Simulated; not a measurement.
One change: `N=C(F)[SiH2][GeH3]` becomes `CCC(=N)F`.

PBE0-D4/def2-TZVP geometries, multiplicity 1. Each molecule was computed in one conformer, which needn't be the lowest.

Scalar relativity is left out up to krypton.

```
                                                                                  property  `N=C(F)[SiH2][GeH3]`
ideal-gas entropy at 298 K and 1 bar (rigid rotor, harmonic PBE0-D4/def2-TZVP) / J/(mol·K)                   382
                                            size of the dipole moment (PBE/def2-TZVPP) / D                  2.71
                                                         LUMO energy (PBE/def2-TZVPP) / eV                 -1.94
                                                        LUMO energy (PBE0/def2-TZVPP) / eV                 -0.96
                                                       HOMO–LUMO gap (PBE/def2-TZVPP) / eV                  4.76
                                            zero-point energy (PBE0-D4/def2-TZVP) / kJ/mol                 168.5
```

Task: Give the same properties after the change, and the shifts. (Best estimate.)

Result: The calculation gave: 
| property | `CCC(=N)F` | shift |
| --- | --- | --- |
| ideal-gas entropy at 298 K and 1 bar (rigid rotor, harmonic PBE0-D4/def2-TZVP) / J/(mol·K) | 313 | -69 |
| size of the dipole moment (PBE/def2-TZVPP) / D | 1.25 | -1.46 |
| LUMO energy (PBE/def2-TZVPP) / eV | -0.93 | 1.01 |
| LUMO energy (PBE0/def2-TZVPP) / eV | 0.17 | 1.13 |
| HOMO–LUMO gap (PBE/def2-TZVPP) / eV | 5.94 | 1.18 |
| zero-point energy (PBE0-D4/def2-TZVP) / kJ/mol | 237.2 | 68.7 |

With PBE0 the HOMO falls by 0.43 eV and the LUMO rises by 1.13 eV, so the gap widens by about 1.56 eV. PBE moves the HOMO by -0.18 eV and ωB97M-V by -0.68 eV. Dipoles are sizes alone; their direction can turn. Modes under 60 cm⁻¹, often nearly free rotors, make the harmonic entropy too high.

Positive LUMOs are unbound, so they and the gaps depend on the basis.

Wall-clock times of runs on species here (11 atoms): PBE0-D4/def2-TZVPP single point (2 runs), 2.1 to 2.8 s each; B97M-V/def2-TZVPP single point (2 runs), 5.5 to 7 s each; wB97M-V/def2-TZVPP single point (2 runs), 8.5 s each; PBE0-D4/def2-TZVP relaxation (2 runs), 24 to 79 s each; PBE0-D4/def2-TZVP vibrational analysis (2 runs), 2 to 2.4 min each. They ran on 4 threads of Arm Neoverse V1 or Intel Xeon Platinum 8488C. The hosts were shared, and the program was a development build.
